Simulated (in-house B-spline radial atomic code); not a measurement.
Ionisation energies along the 52-electron series, configuration [Kr] 4d10 4f6, as differences of self-consistent energies. NIST's values go from ground level to ground level; the uncertainty of those that are theory runs from under 0.1 % in few-electron ions to several per cent in heavy many-electron ones. Computed with a B-spline radial code for spherical atoms: non-relativistic Hartree-Fock, average of the configuration, point nuclei.

For ions that NIST doesn't list, the configuration is carried over from the isoelectronic series.

This level leaves out relativity, spin-orbit splitting included, which matters for heavy ions.

```
  ion  configuration after  ionisation energy (eV)  IE/(q+1)² (eV)  -ε less Coulomb ΔSCF (eV)  tabulated value (eV)    tabulated kind  computed minus tabulated (eV)
Md49+        [Kr] 4d10 4f5                  2677.0          1.0708                     3.1512                  2580  tabulated theory                             97
No50+        [Kr] 4d10 4f5                  2776.6          1.0675                     3.1582                  2680  tabulated theory                             97
Lr51+        [Kr] 4d10 4f5                  2877.8          1.0643                     3.1649                  2780  tabulated theory                             98
Rf52+        [Kr] 4d10 4f5                  2980.8          1.0612                     3.1714                     -                 -                              -
Db53+        [Kr] 4d10 4f5                  3085.6          1.0581                     3.1778                     -                 -                              -
Sg54+        [Kr] 4d10 4f5                  3192.0          1.0552                      3.184                     -                 -                              -
Bh55+        [Kr] 4d10 4f5                  3300.1          1.0523                       3.19                     -                 -                              -
Hs56+        [Kr] 4d10 4f5                  3410.0          1.0496                     3.1958                     -                 -                              -
Mt57+        [Kr] 4d10 4f5                  3521.6          1.0468                     3.2015                     -                 -                              -
Ds58+        [Kr] 4d10 4f5                  3634.9          1.0442                      3.207                     -                 -                              -
Rg59+        [Kr] 4d10 4f5                  3749.9          1.0416                     3.2124                     -                 -                              -
Cn60+        [Kr] 4d10 4f5                  3866.6          1.0391                     3.2177                     -                 -                              -
Fl62+        [Kr] 4d10 4f5                  4105.2          1.0343                     3.2278                     -                 -                              -
Mc63+        [Kr] 4d10 4f5                  4227.0           1.032                     3.2326                     -                 -                              -
Lv64+        [Kr] 4d10 4f5                  4350.6          1.0297                     3.2374                     -                 -                              -
Ts65+        [Kr] 4d10 4f5                  4475.9          1.0275                      3.242                     -                 -                              -
Og66+        [Kr] 4d10 4f5                  4602.9          1.0254                     3.2465                     -                 -                              -
```

Cost: 34 timed runs behind this took 0.05 to 0.18 s of wall time each (median 0.08 s), on one thread (processor not recorded).
